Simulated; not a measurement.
Reaction (substitution at a C–C bond): `C#CC[SiH](F)Cl` + `FB[SeH]` → `C#C[Se]BF` + `C[SiH](F)Cl`

Isolated molecules relaxed with PBE0-D4/def2-TZVP; ΔE leaves out vibrations. CCSD(T)/CBS is the MP2 limit (def2-TZVPP, def2-QZVPP) plus CCSD(T) − MP2 in def2-TZVPP, frozen cores. Functionals use def2-TZVPP. For Se outer-core shells are correlated without core-valence functions, which leaves a few kJ/mol of doubt a bond. Scalar relativity is left out up to krypton. Each species was taken in one conformer, which may not be the lowest.

```tsv
species	r2SCAN-D4 energy (Eh)
`C#CC[SiH](F)Cl`	-966.26871
`FB[SeH]`	-2527.50426
`C#C[Se]BF`	-2603.61894
`C[SiH](F)Cl`	-890.14861
```

(1) Work out ΔE.

Largest T1 diagnostic among the species: 0.013.

Results:

(1) ΔE = (-2603.61894) + (-890.14861) − (-966.26871) − (-2527.50426) = 0.00542 Eh = +0.15 eV. CCSD(T)/CBS gives +0.15 eV.

From PBE to PBE0 (25 % exact exchange), in def2-TZVPP and without D4, ΔE moves by +0.04 eV. In def2-TZVPP, CCSD(T) changes the Hartree–Fock value by −0.08 eV (the triples alone add −0.02 eV) and MP2 changes it by −0.11 eV.

Wall times of runs on species here (5 to 10 atoms): PBE0-D4/def2-TZVPP single point (4 runs), 1.5 to 3.9 s each on 2 to 4 threads; PBE0-D4/def2-TZVP vibrational analysis (3 runs), 41 s to 2.8 min each on 2 threads. They ran on AMD EPYC 9R45 or Intel Xeon Platinum 8259CL (where recorded). Some hosts were shared, and the program was a development build.
